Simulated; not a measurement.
Cs9+, configuration [Ar] 3d10 4s1 4p6 4d10 5s1 (not the ground configuration).

Calculated with a radial shooting solver on a logarithmic mesh with Libxc functionals: scalar-relativistic Kohn-Sham, BLYP, spin-polarised, spherical densities, finite nucleus; open shells are filled with parallel spins first (spin-orbit coupling, left out, can overturn this in heavy ions); Fermi nuclear charge, rms radius 4.8041 fm.

Energy parts (hartree):
| part | energy |
|---|---|
| total | -7759.2134 |
| kinetic | 8175.5241 |
| electron-nucleus | -18538.9166 |
| Hartree | 2792.1250 |
| exchange-correlation | -187.9459 |

Orbitals (lengths in bohr, moments of r in powers of bohr; r(90%) holds 90 % of the orbital's charge):
| orbital | occ. | eigenvalue (hartree) | r(90%) |
|---|---|---|---|
| 1s up | 1 | -1321.124 | 0.0470 |
| 1s down | 1 | -1321.103 | 0.0470 |
| 2s up | 1 | -211.6856 | 0.173 |
| 2s down | 1 | -211.6707 | 0.173 |
| 2p up | 3 | -190.4723 | 0.160 |
| 2p down | 3 | -190.4572 | 0.160 |
| 3s up | 1 | -48.12000 | 0.439 |
| 3s down | 1 | -48.10017 | 0.439 |
| 3p up | 3 | -41.29083 | 0.445 |
| 3p down | 3 | -41.27044 | 0.445 |
| 3d up | 5 | -31.26312 | 0.428 |
| 3d down | 5 | -31.24325 | 0.428 |
| 4s up | 1 | -13.09015 | 0.984 |
| 4s down | 0 | -13.02446 | 0.985 |
| 4p up | 3 | -10.87080 | 1.05 |
| 4p down | 3 | -10.80758 | 1.05 |
| 4d up | 5 | -7.61568 | 1.19 |
| 4d down | 5 | -7.55560 | 1.19 |
| 5s up | 1 | -5.09435 | 2.05 |
| 5s down | 0 | -5.03518 | 2.06 |

The highest occupied level is 5s up at -138.62 eV. The configuration is held as typed, so some empty levels lie below it. The density falls to 0.001 e/bohr^3 at r = 2.51 bohr. Spin moment in Bohr magnetons: 2. The spin density at the nucleus is 901.7 e/bohr^3 (1s 3.3, 2s 1.1, 3s 0.4, 4s 724.1, 5s 172.9).

Time and hardware: the calculation behind this took 0.22 s of wall time on one thread (processor not recorded).
